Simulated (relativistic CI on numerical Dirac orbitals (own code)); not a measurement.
## Cf⁶⁶⁺: what numerical and physical settings do to a radial Dirac CI calculation

Reference input:

```
atom Cf  Z=98  charge=66  electrons=32
nucleus A=251  rms_radius_fm=5.8435
hamiltonian dirac-coulomb  breit=on  qed=on  c_scale=1
orbitals kli  potential=per-configuration
slater_scale 1
correlation none
mixing on
grid step=0.0125 r_max=2.2
scf mixing=0.4 start=green max_iterations=150 tolerance=2e-08 node_fill=0.05
configurations
  [Ar] 3d10 4s2 4p2
  [Ar] 3d10 4s2 4p 4d
  [Ar] 3d10 4s 4p3
  [Ar] 3d10 4s2 4d2
  [Ar] 3d10 4p4
end
```

Computed lowest total energy -29120.71450 Ha, first excitation 3514986.8 cm⁻¹, 50 SCF steps. Runs with settings changed; * marks those that are bad on purpose (the QED terms keep the true α when c is scaled):

```csv
Changed,Outcome,Lowest level,ΔE (Ha),First excitation (cm⁻¹),SCF steps,Message
grid step 0.006,converged,4s²4p² ³P0,-0.000224,3514986.9,50,
speed of light × 10,converged,4s²4p² ³P0,3120,11428.6,46,
"Breit term off, QED terms off",converged,4s²4p² ³P0,-78.5,3549622.0,50,
node fill of the KLI weights 0,converged,4s²4p² ³P0,0.0198,3514635.2,50,
SCF tolerance 0.3 *,converged,4s²4p² ³P0,-0.0116,3520329.6,15,
node fill of the KLI weights 5 *,converged,4s²4p² ³P0,-0.0778,3522758.0,50,
```
